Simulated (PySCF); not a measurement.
The same groups moved round the core (pyridine boryl). All species are isolated molecules in the gas phase. One relaxed conformer stands for each flexible species; it need not be the lowest. Strings in code marks are SMILES.

The LUMO from two functionals at the same geometries (B3LYP-D3(BJ)/def2-SVP), both in PySCF: PBE-D3(BJ)/def2-TZVP and M06-2X/def2-TZVP. 

| species | PBE-D3(BJ)/def2-TZVP (eV) | M06-2X/def2-TZVP (eV) |
|---|---|---|
| `c1nc(B)ccc1` | -3.23 | -1.46 |
| `c1ncc(B)cc1` | -3.25 | -1.48 |
| `Bc1ccncc1` | -3.47 | -1.71 |

Over these rows, drawn at random from the members with no instability flagged (it was tested for open shells, ions and some series alone), PBE minus M06-2X: mean -1.77 eV, from -1.77 eV to -1.76 eV.
